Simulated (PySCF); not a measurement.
C3H9In, charge -1, doublet, geometry from GFN2-xTB (such geometries of metal compounds can be far from the true shape) (a state made from the parent by changing its charge; the spin is typed, not shown lowest) (core potentials on In).

Input for PySCF:
```python
from pyscf import gto, scf

mol = gto.M(
    atom='''
In    0.22895215   -0.16807644   -0.26351026
C    -1.80926510   -1.27579263    0.16821116
H    -2.45964441   -1.35056491   -0.70933650
H    -2.33948104   -0.68307554    0.91992638
H    -1.68602985   -2.28557070    0.57284125
C    -0.48277658    2.02480246   -0.75890346
H     0.33778056    2.74398803   -0.84848395
H    -1.11262313    2.34780293    0.07569829
H    -1.08403774    2.09670777   -1.67097867
C     1.16469395    0.07809696    1.88858965
H     2.06055072    0.70724590    1.90551002
H     1.42074487   -0.87121702    2.37005108
H     0.40817104    0.56778820    2.50939061
''',
    basis='def2-svp',
    ecp={'In': 'def2-svp'},
    charge=-1,
    spin=1,
    verbose=4,
)

mf = scf.UHF(mol)
mf = mf.density_fit(auxbasis='def2-universal-jkfit')
mf.kernel()
```

### Question
What Mulliken (on the basis functions themselves) charges in atom order does DF-HF/def2-SVP (PySCF) give?

### Answer
In1 0.46, C2 -0.44, H3 -0.02, H4 -0.01, H5 -0.02, C6 -0.43, H7 -0.02, H8 -0.01, H9 -0.02, C10 -0.44, H11 -0.02, H12 -0.02, H13 -0.01

### Question
Estimate the number of basis functions that DF-HF/def2-SVP returns for this input.

### Answer
113

### Question
Estimate the total energy that DF-HF/def2-SVP returns for this input.

### Answer
-307.9146 Eh

### Question
What is the computed <S^2> (DF-HF/def2-SVP)?

### Answer
0.754

### Question
What HOMO energy does DF-HF/def2-SVP give?

### Answer
-1.74 eV

These values belong to the state on which the SCF converged, which isn't shown to be the lowest.
